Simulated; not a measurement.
The same carbene extrusion along the group F, Cl, I.

Isolated molecules relaxed with PBE0-D4/def2-TZVP; ΔE leaves out vibrations. CCSD(T)/CBS adds triple-zeta CCSD(T) − MP2 to the extrapolated MP2 energy (def2 sets, frozen cores). This one scheme is used for every species. Double bonds are as drawn, so ΔE can hold a change between cis and trans. DFT in def2-TZVPP. Triplets are unrestricted, without spin–orbit coupling. Elements past krypton have def2 core potentials. For I outer-core shells are correlated without core-valence functions, which leaves a few kJ/mol of doubt a bond. One conformer a species, not always the lowest.

| reaction | ωB97X-V (kcal/mol) | CCSD/CBS(def2) (kcal/mol) | r2SCAN-D4 (kcal/mol) | CCSD(T)/CBS(def2) (kcal/mol) |
| --- | --- | --- | --- | --- |
| `C/C(F)=C\O` → `[CH2]` (triplet) + `O/C=C\F` | 108.3 | 102.6 | 100.7 | 105.3 |
| `C/C(Cl)=C\O` → `[CH2]` (triplet) + `O/C=C\Cl` | 106.0 | 100.8 | 98.0 | 103.6 |
| `C/C(I)=C/O` → `[CH2]` (triplet) + `O/C=C\I` | 109.2 | 104.3 | 101.8 | 107.3 |

Largest T1 diagnostic: 0.013, for `O/C=C\F`.

Wall-clock times of runs on species here (3 to 10 atoms): PBE0-D4/def2-TZVPP single point (7 runs), 0.5 to 3.2 s each; PBE0-D4/def2-TZVP vibrational analysis (6 runs), 1.9 s to 2.8 min each. They ran on 2 to 4 threads of various AMD EPYC, Arm Neoverse and Intel Xeon processors. The hosts were shared with other jobs. The program was a development build.
